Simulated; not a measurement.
Gas-phase electronic energies from the program, PBE0-D4/def2-TZVP geometries. CBS: MP2 limit from def2 TZ/QZ plus the TZ coupled-cluster correction, frozen cores. Functionals use def2-TZVPP. Each species was taken in one conformer, which may not be the lowest.

Reaction (redistribution): `C[CH2][Al]([F])[SiH3]` + `C[SiH](O)[SiH3]` → `C[CH2][Al]([OH])[F]` + `C[SiH]([SiH3])[SiH3]`

`C[CH2][Al]([F])[SiH3]`:

Cartesian coordinates in Å:
```
C 1.219 1.338 -0.405
C 1.342 0.330 0.738
Al -0.123 -0.953 0.859
F -0.072 -2.084 2.069
Si -2.078 -1.021 -0.626
H 0.306 1.935 -0.324
H 1.187 0.844 -1.380
H 2.059 2.038 -0.426
H 1.414 0.848 1.703
H 2.280 -0.235 0.656
H -1.692 -0.723 -2.035
H -2.773 -2.337 -0.608
H -3.069 0.020 -0.221
```

`C[SiH](O)[SiH3]`:

```xyz
12

C    -0.607    0.590   -1.498
Si   -0.593    0.008    0.278
O    -0.782    1.260    1.346
Si    1.447   -0.999    0.834
H     0.191    1.312   -1.683
H    -1.561    1.062   -1.751
H    -0.465   -0.257   -2.176
H    -1.703   -0.980    0.447
H    -1.634    1.699    1.370
H     2.576   -0.045    0.658
H     1.684   -2.164   -0.065
H     1.449   -1.486    2.240
```

`C[CH2][Al]([OH])[F]`:

```xyz
11

C    -0.453    0.181    1.454
C     0.092   -0.817    0.432
Al    0.403   -0.110   -1.348
O     0.088    1.511   -1.704
F     0.985   -1.084   -2.552
H    -1.413    0.596    1.140
H    -0.602   -0.285    2.432
H     0.223    1.027    1.594
H    -0.583   -1.675    0.333
H     1.036   -1.251    0.784
H     0.224    1.907   -2.563
```

`C[SiH]([SiH3])[SiH3]`:

Z-matrix (Å, degrees):
```
C
Si 1 1.883
H 1 1.092 2 110.7
H 1 1.092 2 110.7 3 120.1
H 1 1.092 2 110.7 3 -120.0
Si 2 2.340 1 111.2 3 -179.6
Si 2 2.340 1 111.1 3 59.5
H 2 1.493 1 109.9 3 -60.1
H 6 1.490 2 111.4 1 58.2
H 6 1.488 2 110.6 1 178.9
H 6 1.490 2 110.0 1 -61.5
H 7 1.488 2 110.6 1 -179.4
H 7 1.490 2 110.0 1 61.0
H 7 1.490 2 111.4 1 -58.7
```

```csv
level,ΔE (kcal/mol)
ωB97X-V,-13.6
r2SCAN,-14.8
SCS-MP2/def2-TZVPP,-14.6
HF/def2-QZVPP,-11.6
```

Problem. What does CCSD(T)/CBS give? (Best estimate.)

Solution. Computed: -14.3 kcal/mol. The listed levels differ from it by 0.7, -0.5, -0.3, 2.7 kcal/mol.

Largest T1 diagnostic among the species: 0.012.

The D4 term adds −0.9 kcal/mol with B3LYP and −0.5 kcal/mol with PBE0; it sums over pairs of atoms, weighted by their polarisabilities, and B3LYP, whose exchange is more repulsive, gets the larger term. In def2-TZVPP, CCSD(T) changes the Hartree–Fock value by −2.7 kcal/mol (the triples alone add −0.4 kcal/mol) and MP2 changes it by −3.9 kcal/mol.

B3LYP here is the variant with VWN-RPA as its local correlation; programs differ in this.

CCSD(T)/CBS has its own doubt, a few kJ/mol and more with outer-core shells, so smaller differences from it don't rank the levels.

Wall-clock times of runs on species here (11 to 14 atoms): PBE0-D4/def2-TZVPP single point (4 runs), 2 to 4.3 s each; wB97X-V/def2-TZVPP single point (4 runs), 6 to 11 s each; PBE0-D4/def2-TZVP relaxation (4 runs), 22 to 87 s each; MP2/def2-QZVPP single point (4 runs), 16 to 40 s each; CCSD(T)/def2-TZVPP single point (4 runs), 1.9 to 4.1 min each; PBE0-D4/def2-TZVP vibrational analysis (3 runs), 1.8 to 3.7 min each. They ran on 4 threads of Arm Neoverse V1 or Arm Neoverse V2 (where recorded). Some hosts were shared, so the times are rough. The program was a development build.
